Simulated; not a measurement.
Reactions of CH5BO2Si, SMILES `O=CBO[SiH3]`.

Calculated with an electronic-structure code (gas phase, PBE0-D4/def2-TZVP geometries, no zero-point term in ΔE). CCSD(T)/CBS adds triple-zeta CCSD(T) − MP2 to the extrapolated MP2 energy (def2 sets, frozen cores). This one scheme is used for every species. One conformer a species, not always the lowest.

Problem. Order these by ΔE at CCSD(T)/CBS, lowest first. (An estimate is asked.)
A. `O=CBO[SiH3]` + H₂ → `BC=O` + silanol
B. `O=CBO[SiH3]` + H–F → `O=CBF` + silanol
C. `O=CBO[SiH3]` + H–F → `FBO[SiH3]` + `C=O`
D. `O=CBO[SiH3]` → `O=C[SiH2]BO`
E. `O=CBO[SiH3]` + CH₃OH → `COBC=O` + silanol
F. `O=CBO[SiH3]` + HCl → `[SiH3]OBCl` + `C=O`
G. `O=CBO[SiH3]` → `OC[SiH]1BO1`
H. `O=CBO[SiH3]` + `N#CO` → `N#COC=O` + `BO[SiH3]`

Solution. C (-149.5 kJ/mol), F (-97.7 kJ/mol), E (-6.6 kJ/mol), H (+4.1 kJ/mol), B (+12.8 kJ/mol), D (+105.0 kJ/mol), G (+113.6 kJ/mol), A (+131.1 kJ/mol).

Largest T1 diagnostic: 0.021, for `BC=O`.

Wall times of runs on species here: PBE0-D4/def2-TZVP vibrational analysis (15 runs), 0.15 s to 3.2 min each. They ran on 2 to 4 threads of various AMD EPYC, Arm Neoverse and Intel Xeon processors (where recorded). Some shared hosts; development build.
